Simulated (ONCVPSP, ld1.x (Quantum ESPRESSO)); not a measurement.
## Hardness and transferability of assorted potentials

Generated with ld1.x 7.5 (TM, RRKJ, ultrasoft, PAW), atompaw 4.2 or ONCVPSP 4.0.1. The cutoff is in Ry: for ld1.x and atompaw files where the sum of valence levels is converged to 10 mRy in a Bessel basis, for ONCV files where the hardest occupied wave has 1 mHa per electron of residual kinetic energy. The error is the largest all-electron minus pseudo excitation energy over each file’s own test configurations (ionisations up to +4, promotions, holes and added fractions of an electron), all of which were solved. The labels leave out finer settings (local radius, basis sizes, second energies), which also bear on the numbers. Spin-polarised tests are not counted. The rows are a selection from randomly drawn settings: files with unsolved tests, undetermined cutoffs or missed reference levels are left out.

| element | potential | cutoff (Ry) | largest error (meV) | bound ghosts |
| --- | --- | --- | --- | --- |
| V | ONCV, LDA (Perdew-Zunger), fully relativistic, rc 3.36/3.12/2.70/3.00 (spdf), local smoothed, core correction no, reference 3d3 4s2, qcut 2.3/2.5/6.1/4.4, projectors 1/1/2/2 | 27 | +228 | none |
| Rb | ONCV, PBE, fully relativistic, rc 2.85/2.40/2.40/3.05 (spdf), local smoothed, core correction yes, reference 4s2 4p6 5s0.5 5p0.5, qcut 4.9/5.3/3.4/3.2, projectors 2/2/2/2 | 14 | -256 | none |
| Zr | TM, LDA (PZ), scalar-relativistic, rc 3.25/4.15/2.30 (spd), local smoothed, core correction no, reference 4d2 5s1.5 5p0 | 25 | +273 | none |
| Nb | ONCV, PBE, fully relativistic, rc 1.50/2.15/2.70 (spd), local smoothed, core correction no, reference 4s2 4p6 4d4 5s0.5, qcut 7.6/5.4/6.7, projectors 3/1/2 | 44 | +44 | none |
| Nb | ONCV, BLYP, fully relativistic, rc 1.65/1.90/1.95 (spd), local smoothed, core correction yes, reference 4s2 4p6 4d3 5s2, qcut 6.6/6.5/5.8, projectors 2/1/2 | 38 | +1.5 | none |
| Tc | ONCV, PBEsol, scalar-relativistic, rc 1.60/1.45/2.20 (spd), local smoothed, core correction yes, reference 4s2 4p6 4d5, qcut 8.5/8.6/8.3, projectors 1/2/2 | 50 | +620 | none |
| Rh | ONCV, PBE, scalar-relativistic, rc 1.80/1.30/1.90 (spd), local smoothed, core correction yes, reference 4s2 4p6 4d7 5s2, qcut 8.3/12.4/9.6, projectors 2/1/2 | 88 | -359 | none |

Q: Fill in the row for U: ONCV, PBE, fully relativistic, rc 2.70/2.40/2.60/1.50 (spdf), local smoothed, core correction no, reference 5f3 6s2 6p6 6d2 7s1, qcut 4.3/6.4/3.4/13.8, projectors 3/3/3/2.

A: cutoff 108 Ry, largest error +56 meV, bound ghosts: none.

Q: Fill in the row for Cd: ONCV, LDA (Perdew-Zunger), scalar-relativistic, rc 1.65/0.95/1.55 (spd), local smoothed, core correction yes, reference 4s2 4p6 4d10 5s2, qcut 8/7.5/8.5, projectors 2/2/2.

A: cutoff 391 Ry, largest error -14 meV, bound ghosts: none.

Run times: 9 timed runs behind this took 3.5 to 9.5 s of wall time each (median 5.3 s), on one thread (processor not recorded).
